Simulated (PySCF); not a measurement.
Job file and geometry (Å, from GFN2-xTB) of an NMR shielding run on SMILES C/[C](=C\F)[GeH]1[S]CC[S]1, C$_{5}$H$_{9}$FGeS$_{2}$, GIAO PBE0/pcSseg-1 NMR shielding, non-relativistic, gas phase (PySCF); density fitting, a coarse starting grid and PySCF grid level 2 are the driver's defaults:

```
$ OMP_NUM_THREADS=1 python probes_run.py task.json out

{"job": {"kind": "nmr", "xc": "PBE0", "basis": "pcSseg-1"}, "charge": 0, "multiplicity": 1}
C     -2.658807     1.098019     0.648398
C     -1.733214     0.114958     0.011881
C     -1.950351    -0.455277    -1.161087
F     -3.052119    -0.213410    -1.893918
Ge    -0.051937    -0.297968     0.976335
S      1.499552     1.308809     0.832000
C      2.511489     0.400599    -0.396021
C      2.692320    -1.048406    -0.008206
S      1.097552    -1.955731     0.020015
H     -2.873428     0.793722     1.672823
H     -3.589493     1.175805     0.091301
H     -2.182682     2.078133     0.687987
H     -1.298452    -1.172129    -1.641958
H     -0.388799    -0.519323     2.456237
H      2.035170     0.492341    -1.372252
H      3.474653     0.909598    -0.414438
H      3.153667    -1.137753     0.975090
H      3.306118    -1.565669    -0.745121
```

Question: What does the program print?

Answer: 
```
coarse grid: 73496 points
cycle   1  E = -3167.9511784505  dE =  4.095e-01  |g| = 1.010e+00  |ddm| = 4.120e+00
cycle   2  E = -3167.8835115903  dE =  6.767e-02  |g| = 1.167e+00  |ddm| = 1.449e+00
cycle   3  E = -3168.0541126999  dE = -1.706e-01  |g| = 1.280e-01  |ddm| = 9.621e-01
cycle   4  E = -3168.0570317097  dE = -2.919e-03  |g| = 4.903e-02  |ddm| = 1.730e-01
cycle   5  E = -3168.0574597213  dE = -4.280e-04  |g| = 1.014e-02  |ddm| = 4.873e-02
cycle   6  E = -3168.0574762280  dE = -1.651e-05  |g| = 3.492e-03  |ddm| = 1.145e-02
cycle   7  E = -3168.0574788301  dE = -2.602e-06  |g| = 1.118e-03  |ddm| = 3.931e-03
final grid: 152528 points
cycle   8  E = -3168.0574459031  dE =  6.564e-07  |g| = 2.027e-03  |ddm| = 3.792e-03
cycle   9  E = -3168.0574432450  dE =  2.658e-06  |g| = 3.829e-03  |ddm| = 5.302e-03
cycle  10  E = -3168.0574469521  dE = -3.707e-06  |g| = 9.388e-05  |ddm| = 3.446e-03
cycle  11  E = -3168.0574469540  dE = -1.864e-09  |g| = 2.286e-05  |ddm| = 1.122e-04
cycle  12  E = -3168.0574469541  dE = -9.368e-11  |g| = 4.245e-06  |ddm| = 2.314e-05
converged SCF energy = -3168.0574469541

GIAO shielding tensors (ppm)
atom      isotropic    diamagn.    paramagn.     s11        s22        s33       span
  0 C      173.624     243.612     -69.988    155.724    179.129    186.019     30.295
  1 C       63.651     267.134    -203.483    -23.874     60.848    153.978    177.852
  2 C       25.207     253.267    -228.060    -67.964     69.088     74.496    142.460
  3 F      276.039     470.171    -194.131    143.218    264.155    420.745    277.527
  4 Ge    1255.878    2756.862   -1500.983   1150.897   1280.077   1336.661    185.765
  5 S      591.995    1057.921    -465.926    475.955    539.846    760.184    284.228
  6 C      145.208     251.073    -105.865    113.464    152.781    169.379     55.915
  7 C      143.646     251.255    -107.609    109.796    153.127    168.014     58.219
  8 S      624.849    1058.240    -433.391    476.453    560.550    837.545    361.092
  9 H       30.129      27.752       2.377     24.816     28.947     36.623     11.807
 10 H       28.823      27.622       1.201     23.103     28.046     35.321     12.218
 11 H       29.926      28.383       1.543     24.080     29.601     36.096     12.016
 12 H       24.876      32.211      -7.335     19.041     24.138     31.450     12.409
 13 H       25.436      29.046      -3.611     18.499     19.941     37.867     19.369
 14 H       29.193      31.235      -2.042     23.910     26.382     37.286     13.376
 15 H       28.632      29.127      -0.495     21.389     26.526     37.980     16.591
 16 H       29.150      29.877      -0.727     23.120     26.304     38.027     14.907
 17 H       28.580      29.096      -0.516     21.402     26.533     37.805     16.403
```

Relativistic effects, spin–orbit coupling among them, are left out; they matter for Ge and for the light atoms bonded to it.

Size and cost of the density-fitted run: 236 basis functions, 2.1 min wall time on 1 thread of an Arm Neoverse N1, shared host; peak memory 1.1 GiB.
